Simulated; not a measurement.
Kinetic energies: the exact non-interacting value of the Kohn-Sham orbitals and orbital-free approximations, as 100 (|E| - |E exact|)/|E exact|, negative where the magnitude is too small. Species: Tc+ [Kr] 4d5 5s1; Ge3+ [Ar] 3d10 4s1. Method: non-relativistic Kohn-Sham, PBE, spin-polarised, spherical densities, point nucleus; computed with a radial shooting solver on a logarithmic mesh with Libxc functionals. Every spin shell is full or empty, so the densities are truly spherical. Functionals are evaluated on that one density, not self-consistently.

functional           Tc+     Ge3+
exact (hartree)  4204.27  2073.26
Thomas-Fermi       -5.53    -6.18
von Weizsacker    -56.29   -51.66
TF + vW           +38.18   +42.17
TF + vW/9          -0.67    -0.81
TF + vW/5          +3.21    +3.49
LC94               +0.08    -0.05
APBEK              +0.15    +0.04
revAPBEK           +0.34    +0.27
Perdew 92          -0.66    -0.80
Thakkar            -0.50    -0.52
Pearson            -0.95    -1.21
LKT               +20.37   +22.85
PG1               +16.05   +18.09
Ernzerhof          -0.36    -0.43

Timing: of two timed runs behind this, the shorter took 0.25 s of wall time and the longer 0.3 s, on one thread (processor not recorded).
